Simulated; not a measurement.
The cluster C₂₃⁺. The state is a doublet with charge 1. Geometry PBE-D4/def2-SVP; atoms count from 1.

```xyz
23

C    -0.286   -1.953   -2.826
C    -1.300   -0.088    0.799
C    -0.905    1.498    2.970
C    -2.404    0.017    1.778
C     0.181   -0.560   -1.023
C    -2.055   -1.733   -1.184
C    -3.320   -1.958   -0.597
C     1.502    2.080    2.136
C     2.598    2.188    1.513
C     3.785    0.760   -1.562
C     3.901    1.503   -0.489
C    -1.428   -2.202   -2.368
C    -1.992    0.886    2.820
C     0.230    1.485    2.123
C    -1.155   -0.843   -0.476
C     0.728   -1.125   -2.292
C     3.576    2.064    0.620
C     2.996   -0.030   -2.233
C    -3.579   -0.698    1.543
C     2.006   -0.751   -2.635
C     0.768    0.302   -0.121
C    -3.770   -1.463    0.501
C    -0.078    0.623    1.002
```

Single mean-field runs in def2-TZVP are fitted with def2-universal-jkfit. The charge 1 doublet is spin-contaminated (final ⟨S²⟩ up to 3.19, 0.75 for a pure state). The structure comes from a short search, and lower isomers may exist.

Problem. Estimate the Mulliken populations from the PBE0/def2-TZVP orbitals of the program.

Solution. 
```
atom  charge (e)  spin (α − β)
  C1       -0.01          0.34
  C2        0.08         -0.07
  C3       -0.01          0.25
  C4       -0.02         -0.09
  C5        0.03          0.36
  C6        0.03         -0.04
  C7        0.07          0.80
  C8        0.05          0.62
  C9        0.03         -0.45
 C10        0.10          0.76
 C11       -0.04         -0.52
 C12       -0.02         -0.35
 C13       -0.01         -0.23
 C14        0.08         -0.18
 C15        0.24         -0.08
 C16       -0.02         -0.33
 C17        0.09          0.72
 C18       -0.01         -0.55
 C19        0.09          0.89
 C20        0.08          0.80
 C21        0.00         -1.47
 C22        0.04         -0.45
 C23        0.13          0.27
```
Mulliken values depend strongly on the basis.

Problem. Where does the spin sit?

Solution. Summed by element: C 1.00, of 1 unpaired in all. Largest on single atoms: C21 -1.47, C19 0.89, C20 0.80.

Problem. And the Mayer bond orders between heavy atoms (over 0.3)?

Solution. C1–C12 2.34 (1.26 Å); C1–C16 1.24 (1.41 Å); C2–C4 1.17 (1.48 Å); C2–C15 1.00 (1.49 Å); C2–C23 1.23 (1.43 Å); C3–C13 2.35 (1.26 Å); C3–C14 1.23 (1.42 Å); C4–C13 1.22 (1.42 Å); C4–C19 1.31 (1.40 Å); C5–C15 1.09 (1.47 Å); C5–C16 1.06 (1.49 Å); C5–C21 1.49 (1.38 Å); C6–C7 1.24 (1.41 Å); C6–C12 1.21 (1.42 Å); C6–C15 1.22 (1.45 Å); C7–C22 1.86 (1.29 Å); C8–C9 2.10 (1.27 Å); C8–C14 1.24 (1.40 Å); C9–C17 1.51 (1.33 Å); C10–C11 1.69 (1.31 Å); C10–C18 1.70 (1.30 Å); C11–C17 1.91 (1.28 Å); C14–C23 1.16 (1.45 Å); C16–C20 1.35 (1.38 Å); C18–C20 1.88 (1.29 Å); C19–C22 1.70 (1.31 Å); C21–C23 1.22 (1.44 Å).
